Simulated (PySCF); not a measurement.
```xyz
6

B      1.6038     0.0905    -0.0379
B      0.0855     0.0162    -0.0005
C     -1.3090    -0.1641     0.2454
O     -1.2922     0.4189    -0.9067
H      2.7783     0.1333    -0.0262
H     -2.2090    -0.4661     0.7758
```

Charge 0, multiplicity 1.

Give the Mulliken and meta-Löwdin atomic charges from PySCF with PBE-D3(BJ)/def2-TZVP // r2SCAN-D4/def2-TZVP.


| atom | Mulliken (e) | meta-Löwdin (e) |
|---|---|---|
| B1 | -0.11 | 0.01 |
| B2 | -0.17 | -0.10 |
| C3 | 0.24 | 0.14 |
| O4 | -0.21 | -0.27 |
| H5 | 0.10 | 0.07 |
| H6 | 0.16 | 0.15 |
